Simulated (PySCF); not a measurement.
Compound: C2HBrN2O.
Bonds: Br1–C2, C2–N3 (aromatic), N3–C4 (aromatic), C4–N5 (aromatic), N5–O6 (aromatic), C2–O6 (aromatic). Hydrogens: H7 on C4.

Method used: PySCF 2.14.0, PBE0-D3(BJ)/def2-SVP geometry optimisation, gas phase.

(1) Give the optimised bond lengths and angles.

Answers

(1) 
```csv
bond,length (bohr)
Br1–C2,3.477
C2–N3,2.440
N3–C4,2.581
C4–N5,2.462
N5–O6,2.595
C2–O6,2.512
C4–H7,2.060
```

A selection of angles:
```csv
angle,degrees
Br1–C2–N3,128.2
Br1–C2–O6,117.7
N3–C2–O6,114.1
C2–N3–C4,101.1
N3–C4–N5,114.9
N3–C4–H7,123.7
N5–C4–H7,121.4
C4–N5–O6,103.4
C2–O6–N5,106.5
```

The 6 heavy atoms lie in one plane (0.001 Å rms). N3 (pyridine-type nitrogen) is bent (angle 101.1°). O6 (ring oxygen) is bent (angle 106.5°). The 5-membered ring C2–N3–C4–N5–O6 has internal angles of 101.1° to 114.9° (sum 540°, against 540° for a flat polygon); it is planar, 0.00 Å rms from its mean plane, widest ring torsion 0°. The C–N distances run from 1.291 Å (C2–N3, aromatic) to 1.366 Å (N3–C4, aromatic), a spread of 0.075 Å.

Point group: Cs (every atom within 0.08 Å of its image). No frequency check.

Hardware: an AMD EPYC 7R13 with one thread, no GPU, on a shared host. Cost: 37 s wall, 0.44 GiB resident at most. That covers the optimisation of the geometry.
